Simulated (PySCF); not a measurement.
Run record: excited-state job, `N#C/C(=C/F)OC=O`.

Computed with TDDFT CAM-B3LYP/def2-SVPD, vertical, gas phase, core orbitals frozen in the response (PySCF 2.14.0, density-fitted response routines). Geometry: GFN2-xTB. The input is one job of a driver script: a line of settings, then coordinates in Å.

Command:
```bash
OMP_NUM_THREADS=1 python probes_run.py task.json out
```

Input:
```
{"job": {"kind": "uv", "xc": "CAM-B3LYP", "basis": "def2-SVPD", "nstates": 8, "ntriplets": 3}, "charge": 0, "multiplicity": 1}
N     -0.286710     2.547201    -0.011916
C     -0.288861     1.402259    -0.023184
C     -0.445162    -0.012286    -0.051888
C     -1.689053    -0.502137    -0.140121
F     -1.940297    -1.804980    -0.169080
O      0.632750    -0.871511     0.004342
C      1.867159    -0.386631     0.150902
O      2.171195     0.758855     0.252539
H     -2.571990     0.116177    -0.197226
H      2.559852    -1.242293     0.163104
```

Output:
```
coarse grid: 9904 points
cycle   1  E = -457.7805896607  dE =  1.695e+00  |g| = 1.070e+00  |ddm| = 5.146e+00
cycle   2  E = -457.3791189200  dE =  4.015e-01  |g| = 1.817e+00  |ddm| = 3.209e+00
cycle   3  E = -458.0190783438  dE = -6.400e-01  |g| = 1.911e-01  |ddm| = 2.209e+00
cycle   4  E = -458.0242958189  dE = -5.217e-03  |g| = 9.851e-02  |ddm| = 2.829e-01
cycle   5  E = -458.0261022461  dE = -1.806e-03  |g| = 1.278e-02  |ddm| = 1.142e-01
cycle   6  E = -458.0261337887  dE = -3.154e-05  |g| = 5.559e-03  |ddm| = 2.867e-02
cycle   7  E = -458.0261398545  dE = -6.066e-06  |g| = 3.002e-03  |ddm| = 1.015e-02
final grid: 100592 points
cycle   8  E = -458.1119839826  dE = -2.361e-05  |g| = 5.919e-03  |ddm| = 7.300e-02
cycle   9  E = -458.1119733800  dE =  1.060e-05  |g| = 9.640e-03  |ddm| = 1.562e-02
cycle  10  E = -458.1119904942  dE = -1.711e-05  |g| = 7.568e-04  |ddm| = 8.789e-03
cycle  11  E = -458.1119905954  dE = -1.012e-07  |g| = 2.680e-04  |ddm| = 1.048e-03
cycle  12  E = -458.1119906088  dE = -1.335e-08  |g| = 1.166e-04  |ddm| = 3.818e-04
cycle  13  E = -458.1119906112  dE = -2.477e-09  |g| = 4.165e-05  |ddm| = 1.836e-04
cycle  14  E = -458.1119906116  dE = -3.913e-10  |g| = 1.075e-05  |ddm| = 4.935e-05
converged SCF energy = -458.1119906116

Static polarisability (au): isotropic 60.398, principal 36.613 63.902 80.680

Singlet excitations
state   eV       nm        f      main configurations
  1   5.6233    220.5   0.00221   H-1->L 0.55, H-1->L+1 0.34
  2   6.0842    203.8   0.38589   H->L 0.93
  3   6.1246    202.4   0.00774   H->L+2 0.72
  4   6.5459    189.4   0.00088   H-1->L+1 0.36, H-1->L 0.30, H-2->L 0.20
  5   6.9262    179.0   0.01624   H->L+1 0.71, H-1->L+2 0.09
  6   7.4901    165.5   0.00649   H->L+4 0.40, H->L+3 0.29, H->L+2 0.12
  7   7.6584    161.9   0.04007   H-3->L 0.49, H->L+1 0.18, H-1->L+2 0.15
  8   7.7805    159.4   0.00081   H-2->L 0.70, H-1->L+1 0.12, H-1->L 0.08

Triplet excitations (Tamm-Dancoff, eV): 3.5257 5.1173 5.7130
```

The SCF starts on a coarse grid where the log names one; the energy can jump when the final grid takes over, and dE then counts from the start density on the new grid. H and L stand for HOMO and LUMO; the number after each pair is its weight.

Give the mean polarisability as a volume in Å³, and the ratio of the largest to the smallest principal value.

60.398 au × 0.148185 = 8.95 Å³; 80.680/36.613 = 2.20.

Which computed singlet has the largest oscillator strength, and what do all of them sum to?

State 2 at 6.08 eV (204 nm), f = 0.386; the 8 states sum to 0.460.

Summary of the converged run: HOMO -9.50 eV, LUMO -0.83 eV; lowest singlet 5.62 eV; lowest triplet 3.53 eV (Tamm–Dancoff); mean polarisability 60.4 au.

How long does this job take on one thread, Arm Neoverse N1 (aarch64), no GPU, shared host with 64 logical CPUs at a one-minute load of 59? And the peak memory of the process?

About 56 s, with 0.79 GiB resident at the peak, the Python interpreter and its libraries included.

One conformer stands for the species.
Labels such as C1 count atoms from 1, the log's own numbers from 0.
